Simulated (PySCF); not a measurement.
**Mayer bond orders and bond lengths**

C8H18S.
SMILES with atom numbers: `[CH3:1][S:2][CH2:3][CH2:4][CH2:5][C:6]([CH3:7])([CH3:8])[CH3:9]` (hydrogens: H10, H11, H12 on C1; H13, H14 on C3; H15, H16 on C4; H17, H18 on C5; H19, H20, H21 on C7; H22, H23, H24 on C8; H25, H26, H27 on C9)

Cartesian coordinates in Å at the GFN2-xTB level; atoms count from 1:
```xyz
27
C8H18S angstrom
C      3.955   -0.739   -0.770
S      3.699    0.551    0.482
C      2.086    0.030    1.157
C      0.934    0.284    0.198
C     -0.397   -0.096    0.845
C     -1.644    0.102   -0.037
C     -1.570   -0.762   -1.298
C     -1.806    1.571   -0.433
C     -2.866   -0.326    0.782
H      3.232   -0.631   -1.573
H      4.958   -0.599   -1.158
H      3.871   -1.716   -0.302
H      1.967    0.616    2.069
H      2.165   -1.025    1.423
H      1.084   -0.304   -0.708
H      0.936    1.340   -0.074
H     -0.349   -1.148    1.142
H     -0.521    0.493    1.756
H     -0.773   -0.430   -1.958
H     -1.397   -1.805   -1.040
H     -2.507   -0.697   -1.848
H     -2.750    1.715   -0.953
H     -1.802    2.209    0.449
H     -1.006    1.892   -1.095
H     -3.777   -0.203    0.200
H     -2.954    0.275    1.684
H     -2.786   -1.371    1.074
```

Bond orders from the PBE0/pcSseg-1 density (PySCF). Isolated species at its GFN2-xTB geometry (one conformer only).

(1) How far do the computed orders between heavy atoms stray from the drawn ones?

(2) Set the Mayer orders of the bonds between heavy atoms beside their lengths.

Results:

(1) The largest departure is 0.034, at C6–C9 (drawn single, 1.034).

(2) 
| bond | drawn as | length (Å) | Mayer order |
| --- | --- | --- | --- |
| C1–S2 | single | 1.815 | 0.998 |
| S2–C3 | single | 1.824 | 1.024 |
| C3–C4 | single | 1.521 | 1.007 |
| C4–C5 | single | 1.528 | 1.026 |
| C5–C6 | single | 1.540 | 0.990 |
| C6–C7 | single | 1.531 | 1.007 |
| C6–C8 | single | 1.530 | 1.006 |
| C6–C9 | single | 1.533 | 1.034 |

Bonds between the same two heavy elements. C–S: lowest C1–S2 (0.998, 1.815 Å), highest S2–C3 (1.024, 1.824 Å); in 1 of the 1 pairs the longer bond (by over 0.003 Å) has the higher order (by 0.02 or more). C–C: lowest C5–C6 (0.990, 1.540 Å), highest C6–C9 (1.034, 1.533 Å); in 1 of the 15 pairs the longer bond (by over 0.003 Å) has the higher order (by 0.02 or more).

Q: And the bonds to hydrogen?

A: C–H: 0.94 to 0.96 (18 bonds).

Q: Sum the orders of all bonds at each heavy atom with more than one neighbour and set the sums beside the valence in the SMILES.

A: C1 3.857 (drawn 4), S2 2.022 (drawn 2), C3 3.914 (drawn 4), C4 3.907 (drawn 4), C5 3.910 (drawn 4), C6 4.037 (drawn 4), C7 3.894 (drawn 4), C8 3.894 (drawn 4), C9 3.921 (drawn 4). Orders between atoms that aren't bonded are not in these sums.

The Mayer order sums products of elements of PS (density times overlap matrix) between the two atoms' basis functions, so it depends on the basis set.

Cost: the PBE0/pcSseg-1 NMR shielding run behind this (27 atoms in its input) took 87 s on one thread of Intel Xeon, with a peak memory of 1.2 GiB. The host was shared, so the time is rough.
